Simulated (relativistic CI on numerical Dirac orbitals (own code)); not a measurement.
**Line list: Electric-dipole lines, Cn XXXV**

These numbers are calculated, not measured: Dirac-Coulomb-Breit CI, KLI orbitals optimised for each configuration, a model potential for QED, unscaled Slater integrals (own radial code, finite nucleus).

Configuration list (outside the closed core [Kr] 4d10 4f14): 5s2.5p6.5d10, 5s2.5p6.5d9.5f, 5s2.5p6.5d9.6s, 5s2.5p6.5d9.5g, 5s2.5p5.5d10.5f, 5s2.5p6.5d9.6p, 5s2.5p5.5d10.5g, 5s.5p6.5d10.5f, 5s2.5p6.5d9.6d, 5s2.5p5.5d10.6s, 5s.5p6.5d10.5g, 5s2.5p6.5d9.6f, 5s2.5p6.5d9.7s, 5s2.5p5.5d10.6p, 5s2.5p6.5d9.7p, 5s2.5p6.5d9.6g, 5p6.5d10.5f2, 5p6.5d9.5f3, 5p6.5d9.5f2.6s, 5p6.5d9.5f2.5g, 5p5.5d10.5f3, 5p6.5d9.5f2.6p, 5p5.5d10.5f2.5g. Double excitations out of closed p, d and f shells are left out; levels of such configurations are missing from the list, as are those of other unlisted configurations, and high levels can miss mixing partners. These lack a partner that the ground configuration has and come out too high: 5s2.5p6.5d9.6d, 5s2.5p5.5d10.6s, 5s2.5p6.5d9.6f, 5s2.5p6.5d9.7s, 5s2.5p5.5d10.6p.

```csv
λ vac (Å),Lower,Upper,A (s⁻¹),log gf,S velocity/length
29.768,5s2.5p6.5d9.5f 3H°_5 [20],5s2.5p5.5d10.5f 3G_4 [135],6.03e+12,0.86,0.98
29.771,5s2.5p6.5d9.5f 3H°_4 [16],5s2.5p5.5d10.5f 3G_3 [128],6.28e+12,0.77,0.99
37.647,5s2.5p6.5d10 1S_0 [1],5s2.5p6.5d9.6p 3D°_1 [29],3.12e+12,0.30,0.81
45.002,5s2.5p6.5d10 1S_0 [1],5s2.5p6.5d9.5f 1P°_1 [25],1.12e+13,1.01,0.65
53.855,5s2.5p6.5d9.5f 3D°_2 [5],5s2.5p6.5d9.5g 3G_3 [52],9.75e+11,0.47,0.86
54.391,5s2.5p6.5d9.5f 3F°_3 [6],5s2.5p6.5d9.5g 3G_3 [52],1.16e+12,0.56,0.82
54.573,5s2.5p6.5d9.5f 1D°_2 [9],5s2.5p5.5d10.5f 3D_3 [56],1.40e+12,0.64,0.81
54.589,5s2.5p6.5d9.5f 3F°_3 [6],5s2.5p6.5d9.5g 3G_4 [50],9.15e+11,0.57,0.91
55.330,5s2.5p6.5d9.5f 3G°_4 [7],5s2.5p6.5d9.5g 1H_5 [47],1.18e+12,0.77,0.96
55.349,5s2.5p6.5d9.5f 3H°_4 [16],5s2.5p6.5d9.5g 3I_5 [62],1.53e+12,0.89,0.98
55.429,5s2.5p6.5d9.5f 3F°_4 [10],5s2.5p5.5d10.5f 3F_4 [55],1.04e+12,0.63,0.81
55.462,5s2.5p6.5d9.5f 3H°_5 [4],5s2.5p6.5d9.5g 3I_6 [45],1.49e+12,0.95,1.00
56.072,5s2.5p6.5d9.5f 3F°_4 [10],5s2.5p6.5d9.5g 3G_5 [54],9.82e+11,0.71,0.87
57.304,5s2.5p6.5d9.5f 3G°_4 [22],5s2.5p6.5d9.5g 3H_5 [70],1.39e+12,0.88,0.93
57.381,5s2.5p6.5d9.5f 3H°_6 [8],5s2.5p6.5d9.5g 3I_7 [44],1.41e+12,1.02,1.00
57.501,5s2.5p6.5d9.5f 3G°_5 [11],5s2.5p6.5d9.5g 3H_6 [48],1.30e+12,0.92,0.96
57.513,5s2.5p6.5d9.5f 3H°_5 [20],5s2.5p6.5d9.5g 3I_6 [65],1.44e+12,0.97,0.97
57.822,5s2.5p6.5d9.5f 3H°_5 [4],5s2.5p5.5d10.5f 3G_4 [37],9.66e+11,0.64,0.96
58.596,5s2.5p6.5d9.5f 3H°_6 [8],5s2.5p5.5d10.5f 3G_5 [42],6.88e+11,0.59,1.01
84.335,5s2.5p6.5d9.6s 3D_3 [14],5s2.5p6.5d9.6p 3F°_4 [30],6.12e+11,0.77,1.04
```

Terms are leading LS components. Brackets give the number of a level in order of energy, since labels repeat. The list gives strong lines, with weight on those to low levels, among the lowest 177 of 4108 levels, so that lines to higher ones, which can be the strongest, are missing. Levels whose partners in the same complex of configurations lie outside the list can be far off, and so can their lines. Rates are taken at the computed energies, electric ones in the length gauge. A velocity-to-length ratio far from 1 marks an uncertain rate.

At this charge energies of transitions that change n are usually good to better than 1 %, and those within a shell (Δn = 0) to a few per cent.

LS names give the leading component of a level, which can be under half, so a name can repeat, a term be missing and a line seem to break the LS rules.

Time and hardware: the run behind this took 4.3 s of wall time on one thread of Intel Xeon Platinum 8488C (Sapphire Rapids). The host was shared, so the time is rough.
